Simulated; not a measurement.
The numbers below are computed, except where a source is named.
Q: Lr, configuration [Rn] 5f14 6d1.25 7s0.75 7p1 (fractional occupations, a model configuration). Code: a radial shooting solver on a logarithmic mesh with Libxc functionals. Model: scalar-relativistic Kohn-Sham, SCAN, spin-unpolarised, spherical densities, finite nucleus; meta-GGA in the generalised Kohn-Sham scheme; Fermi nuclear charge, rms radius 5.95 fm (estimated from 0.836 A^(1/3) + 0.57 fm). Some entries of the table are withheld. Estimate them.

orbital  occ.  eigenvalue (eV)  <1/r> (bohr^-1)
1s          2        -153903.5            153.0
2s          2        -30156.80            36.18
2p          6        -23880.85            28.00
3s          2        -7897.436            13.15
3p          6        -6193.573              (1)
3d         10        -4965.009            9.948
4s          2              (2)            5.758
4p          6        -1594.368            4.894
4d         10        -1123.863              (3)
4f         14        -658.7172            4.058
5s          2        -504.6989            2.673
5p          6        -325.9095            2.258
5d         10        -162.0129            1.907
6s          2         -71.7006            1.126
6p          6         -31.7346           0.8469
5f         14         -13.5134            1.347
7s       0.75          -6.1864           0.3682
6d       1.25          -2.6181              (4)
7p          1          -1.7745              (5)

A: 
(1) 3p <1/r> (bohr^-1): 10.90
(2) 4s eigenvalue (eV): -2149.296
(3) 4d <1/r> (bohr^-1): 4.404
(4) 6d <1/r> (bohr^-1): 0.4478
(5) 7p <1/r> (bohr^-1): 0.2263

Timing: the run behind this took 0.14 s on one thread (processor not recorded).
